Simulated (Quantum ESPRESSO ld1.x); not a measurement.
Charge is removed step by step from the 6d3/2 level of Th2+, starting from [Rn] 5f1 6d(3/2: 1, 5/2: 0). Calculated with ld1.x of Quantum ESPRESSO 7.5: Dirac Kohn-Sham, PBEsol, spin-unpolarised, spherical densities, point nucleus; open shells fill j = l - 1/2 first.

\begin{tabular}{lrrr}
removed (e) & E - E(0) (eV) & eigenvalue (eV) & E minus straight line (eV) \\ \hline
0 & 0.000 & -13.958 & 0.000 \\
0.25 & 3.724 & -15.842 & -0.729 \\
0.5 & 7.925 & -17.780 & -0.981 \\
0.75 & 12.618 & -19.767 & -0.742 \\
1 & 17.813 & -21.799 & 0.000 \\
\end{tabular}

Removing the whole electron costs 17.813 eV by Delta-SCF, against 13.958 eV from minus the eigenvalue at the starting occupation. Slater's transition state (half an electron removed) gives 17.780 eV. Integrating minus the eigenvalue over the occupation (Janak's theorem) gives 17.813 eV. The mean slope of the eigenvalue, de/dn, is 7.84 eV per electron. Ionisation energy of Th2+ in the NIST Atomic Spectra Database: 18.32 eV (semi-empirical).

Beside tabulated values, note that spin-unpolarised runs miss the spin-polarisation part of the exchange energy of open shells.

Time and hardware: 5 timed runs behind this took 0.92 to 1.1 s of wall time each (median 0.98 s), on one thread of Intel Xeon at 2.6 GHz. The hosts were shared with other jobs.
